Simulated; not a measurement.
Reactions of C2H7GeN (`C=[N][GeH2][CH3]`).

Gas-phase electronic energies from the program, PBE0-D4/def2-TZVP geometries. CCSD(T)/CBS adds triple-zeta CCSD(T) − MP2 to the extrapolated MP2 energy (def2 sets, frozen cores). This one scheme is used for every species, atoms too. Double bonds are as drawn, so ΔE can hold a change between cis and trans. Functionals use def2-TZVPP. B3LYP here is the variant with VWN-RPA as its local correlation; programs differ in this. Open shells (•) are unrestricted, without spin–orbit coupling. Spin–orbit coupling would lower the free atoms: a little for C; clearly for Ge. For Ge, Se outer-core shells are correlated without core-valence functions, so the limit isn't a true one: a few kJ/mol of doubt a bond, and 10 to 20 or more in all where bonds break to atoms. Scalar relativity is left out up to krypton. One conformer a species, not always the lowest.

```tsv
reaction	ωB97M-V (kJ/mol)	B3LYP-D4 (kJ/mol)	MP2/CBS(def2) (kJ/mol)	CCSD(T)/CBS(def2) (kJ/mol)
`C=[N][GeH2][CH3]` + `CNN` → `CNNC` + `C=[N][GeH3]`	61	58	69	64
`C=[N][GeH2][CH3]` → `C/N=[CH]\[GeH3]`	71	67	79	73
`C=[N][GeH2][CH3]` → `C[C](=N)[GeH3]`	27	27	33	29
`C=[N][GeH2][CH3]` → 2 C• + Ge• + 7 H• + N•	3868	3874	3895	3873
`C=[N][GeH2][CH3]` + `C#CO` → `C#C[O][GeH2][CH3]` + `C=N`	-49	-51	-48	-48
`C=[N][GeH2][CH3]` + HCl → `[CH3][GeH2][Cl]` + `C=N`	-79	-77	-74	-75
`C=[N][GeH2][CH3]` → `C=[N][GeH3]` + `[CH2]` (triplet)	473	462	489	473
`C=[N][GeH2][CH3]` + CH₃NH₂ → `C[NH][GeH2][CH3]` + `C=N`	3	4	3	2
`C=[N][GeH2][CH3]` + `C[SeH]` → `[CH3][GeH2][Se]C` + `C=N`	-57	-57	-60	-59
`C=[N][GeH2][CH3]` + `N=C(O)F` → `C/N=C(/O)F` + `C=[N][GeH3]`	65	61	72	67
```

Largest T1 diagnostic: 0.013, for `N=C(O)F`.

Wall times of runs on species here (2 to 13 atoms): PBE0-D4/def2-TZVPP single point (18 runs), 0.2 to 8.5 s each; B97M-V/def2-TZVPP single point (14 runs), 0.7 to 19 s each; PBE0-D4/def2-TZVP relaxation (18 runs), 0.65 to 67 s each; PBE0-D4/def2-TZVP vibrational analysis (14 runs), 1.5 s to 7.1 min each. They ran on 2 to 4 threads of various AMD EPYC, Arm Neoverse and Intel Xeon processors (where recorded). Some hosts were shared with other jobs. The program was a development build.
